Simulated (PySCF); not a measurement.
Here is a computed PBE0-D3(BJ)/def2-SVP geometry (Å):
```
atom  x, y, z in Å
C1     1.8309    0.8642   -0.4575
C2     0.7356    0.1010   -0.3194
Br3    0.9406   -1.7937   -0.5197
N4    -0.5238    0.5080    0.0515
C5    -1.6877    0.0096   -0.6445
C6    -0.6480    1.8527    0.5542
H7     1.7616    1.9520   -0.4078
H8     2.8094    0.4142   -0.6142
H9    -1.5621   -1.0556   -0.8748
H10   -1.8742    0.5505   -1.5935
H11   -2.5742    0.1221   -0.0027
H12   -0.5862    2.6227   -0.2418
H13    0.1450    2.0524    1.2889
H14   -1.6227    1.9597    1.0526
```

Charge 0, singlet.

Question: Read off the bonds between heavy atoms and their formal orders.

Answer: C1–C2 1.34 Å (double); C2–Br3 1.92 Å (single); C2–N4 1.37 Å (single); N4–C5 1.44 Å (single); N4–C6 1.44 Å (single). Bonds to hydrogen (Å): C1–H7 1.09; C1–H8 1.09; C5–H9 1.10; C5–H10 1.11; C5–H11 1.10; C6–H12 1.11; C6–H13 1.10; C6–H14 1.10.

Question: Which species is it?

Answer: `C=C(Br)N(C)C`, C4H8BrN. Among its features: C=C double bond, amine and C–Br bond.

Question: What is the point group of this geometry?

Answer: C1 (no symmetry element, even within 0.4 Å).

Question: Describe the place of each heavy atom.

Answer: C1: terminal =CH2 carbon; C2: vinylic carbon bearing nitrogen; Br3: vinyl bromine; N4: enamine nitrogen; C5/C6: N-methyl carbon.

Question: What is the arrangement about C2?

Answer: It has 3 neighbours (C1, Br3, N4) and is planar (angles 127.4°, 117.7° and 114.8°, sum 359.8°, 0.04 Å off the plane of its three neighbours).

Question: What is the arrangement about C5?

Answer: It has 4 neighbours (N4, H9, H10, H11) and is tetrahedral (angles from 108.3° to 112.3°).

Run time: the PBE0-D3(BJ)/def2-SVP geometry optimisation behind this (14 atoms in its input) took 49 s of wall time on one thread of Intel Xeon 6975P-C, with a peak memory of 0.57 GiB. The host was shared with other jobs.
